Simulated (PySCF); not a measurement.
C₇H₇, charge +1, singlet, geometry from GFN2-xTB (a state made from the parent by changing its charge). Base run: DF-B3LYP/def2-SVP (PySCF).

Here is a job for PySCF.
```python
from pyscf import gto, scf, dft

mol = gto.Mole()
mol.atom = '''
    C     2.457249    0.072470    0.299112
    C     0.996504   -0.021051    0.114334
    C     0.167548   -1.040430   -0.053531
    C    -1.110230   -1.333320   -0.225601
    C    -1.880589   -0.151446   -0.234111
    C    -1.232850    1.059815   -0.072581
    C     0.130448    1.123223    0.092565
    H     2.737652   -0.388496    1.247112
    H     2.968290   -0.468599   -0.496905
    H     2.792294    1.105323    0.299631
    H    -1.556253   -2.305613   -0.346389
    H    -2.947932   -0.240899   -0.367050
    H    -1.807667    1.976018   -0.076623
    H     0.645137    2.066696    0.219105
'''
mol.basis = 'def2-svp'
mol.charge = 1
mol.spin = 0
mol.verbose = 4
mol.build()

mf = dft.RKS(mol)
mf.xc = 'b3lyp'
mf = mf.density_fit(auxbasis='def2-universal-jkfit')
mf.kernel()
```

Each row names what was changed in the base input (with any setting that the change needs).

```tsv
change	ΔE vs base (mEh)	grid points	electrons on the grid
base	0.000	167488	48.00003
grids.atom_grid = (99, 590)	0.004	451840	48.00000
grids.atom_grid = (75, 302)	0.000	202696	48.00003
grids.prune = dft.gen_grid.sg1_prune	-0.027	74416	48.00019
grids.becke_scheme = stratmann	0.001	167488	48.00004
grids.prune = off	0.000	264256	48.00003
grids.level = 4	0.004	310216	48.00000
grids.radi_method = gauss_chebyshev	0.000	162448	48.00003
grids.level = 0	56.923	11944	47.98409
grids.atom_grid = (30, 110)	0.062	34440	48.00016
small_rho_cutoff = 0	0.000	167488	48.00003
```
